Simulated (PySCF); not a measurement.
Distances in Å between the heavy atoms of a computed structure (GFN2-xTB; lower triangle, same order across):
```
C1    0.00
C2    1.20  0.00
C3    2.61  1.41  0.00
C4    3.62  2.50  1.38  0.00
N5    4.78  3.59  2.22  1.36  0.00
C6    4.80  3.62  2.26  2.22  1.36  0.00
C7    3.62  2.52  1.42  2.24  2.20  1.37  0.00
Cl8   4.01  3.27  2.79  3.90  3.87  2.76  1.71  0.00
```

Hydrogens: 1 on C1, 1 on C4, 1 on N5, 1 on C6.

Neutral, closed shell.

Problem. Read off the bonds between heavy atoms and their formal orders.

Solution. C1–C2 (triple); C2–C3 (single); C3–C4 (aromatic); C4–N5 (aromatic); N5–C6 (aromatic); C6–C7 (aromatic); C7–Cl8 (single); C3–C7 (aromatic).

Problem. Which species is it?

Solution. `C#Cc1c[nH]cc1Cl`, C6H4ClN. Among its features: alkyne, pyrrole-type ring nitrogen and C–Cl bond.

Problem. Which rings does it hold (smallest set)?

Solution. C3–C4–N5–C6–C7 (5 members, 0.00 Å rms from planarity).

Problem. Classify the heavy atoms.

Solution. C1: terminal alkyne carbon; C2: alkyne carbon; C3: substituted aromatic carbon; C4: aromatic CH next to a ring nitrogen; N5: pyrrole-type nitrogen; C6: aromatic CH next to a ring nitrogen; C7: aromatic C–Cl carbon; Cl8: aryl chlorine.

Time and hardware: the PBE0/pcSseg-1 NMR shielding run behind this (12 atoms in its input) took 16 s on one thread (processor not recorded).
